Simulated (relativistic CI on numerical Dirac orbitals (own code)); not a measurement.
Radial Dirac CI calculation of La39+.

Command:

```sh
python run_levels.py task.json out
```

Input:

```
atom La  Z=57  charge=39  electrons=18
nucleus A=139  rms_radius_fm=4.8550
hamiltonian dirac-coulomb  breit=on  qed=on  c_scale=1
orbitals kli  potential=per-configuration
slater_scale 1
correlation none
mixing on
grid step=0.0125 r_max=3.1
scf mixing=0.4 start=previous max_iterations=150 tolerance=2e-08 node_fill=0.05
configurations
  [Ne] 3s2 3p6
  [Ne] 3s2 3p5 3d
  [Ne] 3s2 3p4 3d2
  [Ne] 3s 3p6 3d
  [Ne] 3p6 3d2
end
```

Output:

```
SCF 1: [Ne] 3s2 3p6
 iter      energy (Ha)   residual   last orbital (Ha)
    1     -7204.385302   3.94e+00    -96.03878
    2     -7230.730876   2.18e+00   -101.61377
    3     -7241.296198   5.12e-02   -108.55596
    4     -7241.303824   2.14e-02   -108.56468
    5     -7241.306042   4.51e-04   -108.45459
    6     -7241.306057   3.65e-05   -108.45811
    7     -7241.306055   7.06e-06   -108.45824
    8     -7241.306055   6.94e-08   -108.45821
    9     -7241.306055   1.97e-08   -108.45821
SCF 2: [Ne] 3s2 3p5 3d
 iter      energy (Ha)   residual   last orbital (Ha)
    1     -7232.829834   1.48e-02   -100.83675
    2     -7232.830894   9.03e-03   -100.86541
    3     -7232.831488   1.03e-03   -100.91402
    4     -7232.831454   2.19e-05   -100.92191
    5     -7232.831454   1.53e-05   -100.92201
    6     -7232.831455   5.04e-08   -100.92205
    7     -7232.831455   3.74e-09   -100.92205
SCF 3: [Ne] 3s2 3p4 3d2
 iter      energy (Ha)   residual   last orbital (Ha)
    1     -7224.118105   4.03e-02   -100.83675
    2     -7224.122663   2.28e-02   -100.71878
    3     -7224.125036   1.61e-03   -100.56096
    4     -7224.124974   5.26e-05   -100.57231
    5     -7224.124975   2.37e-05   -100.57234
    6     -7224.124976   1.01e-07   -100.57244
    7     -7224.124976   6.45e-09   -100.57244
SCF 4: [Ne] 3s 3p6 3d
 iter      energy (Ha)   residual   last orbital (Ha)
    1     -7224.953500   1.78e-02   -100.83675
    2     -7224.956049   1.07e-02   -100.85524
    3     -7224.957361   1.94e-03   -100.89336
    4     -7224.957308   2.92e-05   -100.90688
    5     -7224.957308   2.14e-05   -100.90701
      ... 2 steps not shown
SCF 5: [Ne] 3p6 3d2
 iter      energy (Ha)   residual   last orbital (Ha)
    1     -7208.276659   5.86e-02   -100.83675
    2     -7208.287541   3.19e-02   -100.69857
    3     -7208.292562   3.58e-03   -100.52061
    4     -7208.292516   9.00e-05   -100.54486
    5     -7208.292517   4.65e-05   -100.54484
    6     -7208.292517   1.93e-07   -100.54493
    7     -7208.292517   1.95e-08   -100.54493
orbital energies (Ha): 1s -1505.6901  2s -307.8604  2p1/2 -295.8646  2p3/2 -280.4112  3s -116.7441  3p1/2 -112.1828  3p3/2 -108.4582
configuration averages (Ha): Dirac-Coulomb, Breit, QED
  3s2 3p6                      -7241.306055    6.354407    4.643853
  3s2 3p5 3d                   -7232.831455    6.289210    4.638406
  3s2 3p4 3d2                  -7224.124976    6.226577    4.632981
  3s 3p6 3d                    -7224.957309    6.310800    4.579248
  3p6 3d2                      -7208.292517    6.270794    4.515002
levels: no., configuration, term, J, E (cm-1), weight
   1 3s2 3p6                1S   0                0.0  0.98
   2 3s2 3p5 3d             3P*  0          1435138.9  1.00
   3 3s2 3p5 3d             3P*  1          1487007.3  0.78
   4 3s2 3p5 3d             3F*  3          1529647.7  0.59
   5 3s2 3p5 3d             3D*  2          1550313.5  0.53
   6 3s2 3p5 3d             3F*  4          1667652.3  1.00
   7 3s2 3p5 3d             1D*  2          1696525.8  0.47
   8 3s2 3p5 3d             3D*  3          1766939.3  0.68
   9 3s2 3p5 3d             3D*  1          1919691.3  0.50
  10 3s2 3p5 3d             3F*  2          2309356.2  0.70
  11 3s2 3p5 3d             3D*  2          2497404.6  0.41
  12 3s2 3p5 3d             3F*  3          2525750.9  0.39
  13 3s2 3p5 3d             1P*  1          2574075.8  0.66
  14 3s2 3p4 3d2            5D   0          2858799.9  0.51
lowest total energy -7230.668037 Ha
end: converged
```

Against the reference input this run has: start potential previous. The reference run ends at -7230.668037 Ha with Breit and QED terms. The change (start potential previous) leaves the energy and the levels as they were.
